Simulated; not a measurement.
Born–Oppenheimer molecular dynamics of Cl3HSn (5 atoms, charge 0, multiplicity 1). It starts at the highest image of a converged band. Of that band: Neighbouring images differ by up to 1.3 eV, so the band resolves the path poorly. A vibrational analysis at the climbing image gives one clearly imaginary mode, 900i cm⁻¹: a first-order saddle point.

Level of theory: RKS PBE-D4/def2-SVPD.

```
ensemble                      : NVE (velocity Verlet)
time step                     : 0.5 fs
steps asked                   : 200
starting velocities drawn for : 300 K
seed                          : 4039
```

First frame:

```xyz
5
Properties=species:S:1:pos:R:3
Sn -0.269 0.004 0.413
H 0.924 0.005 1.741
Cl 2.336 -0.012 0.413
Cl -0.903 1.897 -0.883
Cl -0.926 -1.894 -0.862
```

Q: How far do the bonds stretch over the last three quarters of this one trajectory? (Pairs bonded in most of those frames.)

A: 
```csv
bond,mean (Å),spread (Å),shortest,longest
Sn1–H2,1.787,0.079,1.63,1.92
Sn1–Cl3,2.367,0.110,2.23,2.60
Sn1–Cl4,2.371,0.011,2.36,2.39
Sn1–Cl5,2.404,0.054,2.31,2.47
```

Mean temperature of the second half: 1635 K. The conserved energy stayed within 0.13 meV per atom of its start (net change -0.037 meV per atom), so the integration is sound. The kinetic energy rose, since the run started high on the potential surface and went downhill. A run of 0.1 ps of so small a system gives no equilibrium averages. The orbitals stay closed-shell, which can raise the energy where a bond breaks towards radicals; this wasn't checked here.

Run time: 3 min on 4 threads of Intel(R) Xeon(R) Platinum 8488C (Sapphire Rapids), on a shared host, peak memory 0.21 GiB.
